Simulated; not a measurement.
The gradient vanishes at this geometry of [W(O)2Cl]+.

```xyz
4

W      0.1700     0.2401     0.2610
O      1.5712    -0.5936    -0.3663
O     -0.6097    -0.8970     1.3336
Cl    -1.1314     1.2505    -1.2283
```
Charge +1, spin multiplicity 3.

Question: Minimum or saddle, according to PBE/def2-TZVP with def2 ECPs, unrestricted as run?

Answer: Minimum. Vibrational wavenumbers (cm⁻¹): 128, 136, 212, 389, 460, 910. At this level the state lies 49.4 kcal/mol above the end found at multiplicity 1. At this point <S²> = 2.01. Spin–orbit coupling is left out, which matters for heavy atoms.
